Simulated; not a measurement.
```xyz
11

N    -0.177    1.258    1.778
C     0.500    1.068    0.729
C     0.736   -0.232    0.029
F     1.844   -0.124   -0.807
Si   -0.780   -0.724   -1.029
H    -0.540    0.379    2.155
H     0.944    1.934    0.228
H     0.945   -1.021    0.762
H    -1.081    0.374   -1.979
H    -0.469   -1.976   -1.762
H    -1.922   -0.936   -0.105
```

Total charge 0; spin multiplicity 1.

Question: List the CAM-B3LYP/def2-TZVPP orbital energies in eV. (An estimate is asked.)

Answer: Computed: Occupied: -1801.39, -673.70, -391.58, -281.25, -280.54, -145.99, -101.32, -101.31, -101.30, -35.18, -27.41, -22.27, -18.89, -17.34, -16.18, -16.06, -14.58, -13.68, -12.62, -12.07, -11.67, -11.48, -10.04, -9.30. Lowest empty: 0.38, 1.18, 1.85, 2.05, 2.30, 2.65, 2.82, 3.43.
